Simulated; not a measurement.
## Gd(CN)3 in a box, plane waves

DFT PBE, scalar-relativistic, plane waves, PAW, molecule in a box. The geometry was relaxed with Gaussian bases (PBE0; Gd lcecp-1-SVP with ECP53, C def2-SVP, N def2-SVP).

```yaml
crystal:
  lattice:
    - [14.31, 0.0, 0.0]
    - [0.0, 15.13, 0.0]
    - [0.0, 0.0, 9.0]
  atoms:
    - { symbol: Gd, position: [0.43807687, 0.49992003, 0.5], spin: 7.0 }
    - { symbol: C, position: [0.60377428, 0.49992003, 0.5] }
    - { symbol: "N", position: [0.68529979, 0.49992003, 0.5] }
    - { symbol: C, position: [0.35522851, 0.63564045, 0.5] }
    - { symbol: "N", position: [0.31446541, 0.70241705, 0.5] }
    - { symbol: C, position: [0.35522851, 0.36419894, 0.5] }
    - { symbol: "N", position: [0.31446611, 0.29742234, 0.5] }
basis:
  ecutwfc: 420
  ecutrho_ratio: 4
kpoints:
  mp_grid: { grid: [1, 1, 1] }
hamiltonian:
  xc: pbe
scf:
  occupations: { method: gaussian, width: 0.01 }
output:
  forces: true
  eigenvalues: true
  populations: true
  hubbard: { sites: [{ species: Gd, l: f }] }
magnetization:
  spin_polarized: true
```

Command:
```sh
dft run input.yaml --threads 2 --pin off --max-ram 5120MiB --backend cpu --events-out ev --progress --plain --runs-dir out
```
It took 21 s on 2 threads of AMD EPYC 7R43 64-Core Processor (Zen 3) (shared host), peak memory 1.5 GiB.

Q: How does the SCF go?

A: 
```
SCF iter   1: F=—  HF=-11242.125092 eV  |F-HF|=—  |Δ(HF+E_count)|=         —  Δρ=1.74e-2 (↑1.56e-2 ↓1.74e-2)
Mixer restart at iter 1: flushing history
preconditioner: auto → Resta (q_TF=auto, 1.456 Å⁻¹)  ε∞=1.4  [insulator: Δε(μ)=3.725 eV  Ē_g=7.448 eV  σ=0.010 eV  W_gap=1.00  n_s
spin=Collinear: Resta preconditioning applied to the charge; magnetization (m = ρ↑ − ρ↓) channel mixes plain (no charge-response k
SCF iter   2: F=—  HF=-11235.058443 eV  |F-HF|=—  |Δ(HF+E_count)|=    7.07e0  Δρ=9.28e-3 (↑9.10e-3 ↓9.28e-3)
...
SCF iter   9: F=—  HF=-11233.352253 eV  |F-HF|=—  |Δ(HF+E_count)|=   2.86e-4  Δρ=6.70e-5 (↑2.72e-5 ↓6.70e-5)
SCF iter  10: F=—  HF=-11233.352322 eV  |F-HF|=—  |Δ(HF+E_count)|=   6.97e-5  Δρ=2.73e-5 (↑8.95e-6 ↓2.73e-5)
SCF iter  11: F=—  HF=-11233.352212 eV  |F-HF|=—  |Δ(HF+E_count)|=   1.10e-4  Δρ=2.94e-6 (↑2.67e-6 ↓2.94e-6)
SCF iter  12: F=—  HF=-11233.352212 eV  |F-HF|=—  |Δ(HF+E_count)|=   7.23e-8  Δρ=8.54e-7 (↑8.50e-7 ↓8.54e-7)
SCF iter  13: F=-11233.352212 eV  HF=-11233.352212 eV  |F-HF|=5.69e-8  |Δ(HF+E_count)|=   4.35e-9  Δρ=9.20e-7 (↑9.20e-7 ↓6.34e-7)
```

Q: Which levels lie next to the highest filled one (eV, counted from it)?

A: Filled: -0.54, -0.53, -0.47, -0.43, -0.33, -0.32, -0.05, -0.04, -0.02, 0.00. Empty: 1.75, 1.79, 1.79, 1.84, 1.84, 1.99, 2.04, 3.44.

Q: How is the f shell of Gd1 filled?

A: Natural occupations, full = 1; up: 1.00, 1.00, 1.00, 1.00, 1.00, 1.00, 1.00; down: 0.01, 0.01, 0.01, 0.02, 0.03, 0.03, 0.03; in all 7.13 e.

Q: What forces are left at this geometry, relaxed with Gaussian bases (eV/Å)?

A: 
```
Gd  -0.03  0.00  0.00
C   -0.79  0.00  0.00
N    0.55  0.00  0.00
C    0.41 -0.71  0.00
N   -0.28  0.48  0.00
C    0.41  0.71  0.00
N   -0.28 -0.48  0.00
```

The open shells may stand above their lowest state.

The forces come from the other functional as well as from the basis.

A frequency check found unstable modes (1, the lowest at -20 cm⁻¹), so the relaxed geometry is a saddle point, or these are noise. An lcecp potential fixes the number of 4f electrons, so in runs with it no electron can move into or out of that shell.
